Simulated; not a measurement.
A set of 12 reactions (isomerisation), with CCSD(T)/CBS values in kJ/mol:

| reaction | ΔE |
| --- | --- |
| `COCCF` → `OCCCF` | -47.8 |
| `C=CN[SiH2]Cl` → `C=C[SiH](N)Cl` | -53.4 |
| `CB[CH](F)[AlH2]` → `C[BH][Al]([CH3])[F]` | -250.3 |
| `C1NCS1` → `C=C(N)S` | -58.3 |
| `C=[C]1[CH2][GeH]1[CH3]` → `C=[CH][GeH]1[CH2][CH2]1` | -13.0 |
| `B[SiH2]N[SiH3]` → `[SiH3]BN[SiH3]` | -90.1 |
| `CB[NH][AlH][CH3]` → `BNC[CH2][AlH2]` | 185.5 |
| `FB1NCO1` → `NC1(F)BO1` | 315.0 |
| `F[SiH2]O[SiH3]` → `O[SiH](F)[SiH3]` | 114.2 |
| `C=CC(N)=O` → `N/C=C/C=O` | 49.1 |
| `CN([SiH3])B[SiH3]` → `CBN([SiH3])[SiH3]` | -135.7 |
| `[SiH3][SiH2][GeH2][GeH2][SiH2][GeH3]` → `[GeH3][SiH2][SiH2][SiH2][GeH2][GeH3]` | 14.5 |

Calculated with an electronic-structure code (gas phase, PBE0-D4/def2-TZVP geometries, no zero-point term in ΔE). CCSD(T)/CBS is the MP2 limit (def2-TZVPP, def2-QZVPP) plus CCSD(T) − MP2 in def2-TZVPP, frozen cores. DFT in def2-TZVPP. B3LYP here is the variant with VWN-RPA as its local correlation; programs differ in this. For Ge outer-core shells are correlated without core-valence functions, which leaves a few kJ/mol of doubt a bond. Scalar relativity is left out up to krypton. Each species was taken in one conformer, which may not be the lowest. Close contacts that the SMILES don't draw, and that count in the energies: Al···N 2.27 Å in `BNC[CH2][AlH2]`.

Problem. Give the mean, mean absolute and largest difference (level minus CCSD(T)/CBS, kJ/mol) for: PBE0-D4, B3LYP-D4, ωB97M-V, r2SCAN, PBE0, B3LYP, HF/def2-TZVPP, SCS-MP2/def2-TZVPP, CCSD/def2-TZVPP, CCSD(T)/def2-TZVPP, HF/def2-QZVPP, MP2/def2-QZVPP, HF/CBS(def2), CCSD/CBS(def2). (Best estimate.)

Solution. The calculation gave: 
| level | mean | mean absolute | largest |
| --- | --- | --- | --- |
| PBE0-D4 | -0.3 | 9.4 | 20.4 |
| B3LYP-D4 | -0.5 | 6.7 | -13.8 |
| ωB97M-V | 0.7 | 4.0 | 16.1 |
| r2SCAN | -0.7 | 8.2 | 17.1 |
| PBE0 | 0.0 | 8.8 | -19.5 |
| B3LYP | 0.0 | 7.5 | -13.9 |
| HF/def2-TZVPP | 3.8 | 12.4 | -34.9 |
| SCS-MP2/def2-TZVPP | 1.8 | 3.8 | 13.4 |
| CCSD/def2-TZVPP | 1.4 | 2.3 | 5.7 |
| CCSD(T)/def2-TZVPP | 0.9 | 1.8 | 3.7 |
| HF/def2-QZVPP | 3.8 | 13.0 | -36.5 |
| MP2/def2-QZVPP | 0.3 | 3.7 | 9.5 |
| HF/CBS(def2) | 3.8 | 13.1 | -36.7 |
| CCSD/CBS(def2) | 0.6 | 2.7 | -9.1 |

The largest T1 diagnostic in the set is 0.016, for `N/C=C/C=O` (customary mark 0.02).

CCSD(T)/CBS is a level of theory with its own doubt, and the functionals carry their triple-zeta basis error, so these figures describe this set and don't rank the functionals.

Wall times of runs on species here (8 to 20 atoms): PBE0-D4/def2-TZVPP single point (24 runs), 1.1 to 9.5 s each on 2 to 6 threads, plus one NVIDIA H100 GPU for 5 of the runs; B97M-V/def2-TZVPP single point (17 runs), 3.2 to 21 s each on 2 to 6 threads, plus one NVIDIA H100 GPU for 3 of the runs; PBE0-D4/def2-TZVP relaxation (24 runs), 13 s to 7.6 min each on 2 to 6 threads, plus one NVIDIA H100 GPU for 5 of the runs; PBE0-D4/def2-TZVP vibrational analysis (15 runs), 42 s to 5 min each on 2 to 4 threads, plus one NVIDIA H100 GPU for one of the runs. They ran on various AMD EPYC, Arm Neoverse and Intel Xeon processors (where recorded). Some hosts and some GPUs were shared, and the program was a development build.
